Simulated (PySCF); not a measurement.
Highest harmonic wavenumber (cm⁻¹) of eight silicon and germanium compounds: PBE-D3(BJ) beside PBE0-D3(BJ), computed with PySCF for isolated molecules in the bases named; differences from unrounded values. The eight are the first of their class met in an unordered collection, after screening for sound electronic states; none was chosen by its value. Each level has its own optimised geometry.

```tsv
molecule	basis	PBE0-D3(BJ)
Si(H)(Cl)2(OMe) (CH₄Cl₂OSi), SMILES CO[SiH](Cl)Cl	def2-SVP	3161
C2H4ClFSi2, SMILES C#C[Si@H](F)[SiH2]Cl	def2-SVP	3472
C₃H₄F₂Si, SMILES C#CC(F)(F)[SiH3]	def2-SVP	3485
C₂H₄ClNSi, SMILES [Si@@H]1(Cl)CN=C1	def2-SVP	3170
FGeH5N2, SMILES [NH2][GeH]([NH2])[F]	def2-SVP	3699
CH₆ClGeN, SMILES [CH3][Ge@H]([NH2])[Cl]	def2-SVP	3674
Si(H)(F)(Br)(OMe) (CH₄BrFOSi), SMILES F[SiH](Br)OC	def2-SVP	3162
FH6NOSi2, SMILES O[Si@](N)(F)[SiH3]	def2-SVP	3937
```

### Question
Estimate the PBE-D3(BJ) values and say how PBE-D3(BJ) differs from PBE0-D3(BJ) over the set. (The exact figures need the calculation; the answer reports its results.)

### Answer

```csv
molecule,PBE-D3(BJ),difference
"Si(H)(Cl)2(OMe) (CH₄Cl₂OSi), SMILES CO[SiH](Cl)Cl",3061,-100
"C2H4ClFSi2, SMILES C#C[Si@H](F)[SiH2]Cl",3388,-84
"C₃H₄F₂Si, SMILES C#CC(F)(F)[SiH3]",3403,-83
"C₂H₄ClNSi, SMILES [Si@@H]1(Cl)CN=C1",3071,-99
"FGeH5N2, SMILES [NH2][GeH]([NH2])[F]",3563,-137
"CH₆ClGeN, SMILES [CH3][Ge@H]([NH2])[Cl]",3535,-139
"Si(H)(F)(Br)(OMe) (CH₄BrFOSi), SMILES F[SiH](Br)OC",3061,-101
"FH6NOSi2, SMILES O[Si@](N)(F)[SiH3]",3770,-168
```
PBE-D3(BJ) lies below PBE0-D3(BJ) in 8 and above it in 0 of the eight; the mean signed difference is -114 and the largest -168 cm⁻¹.
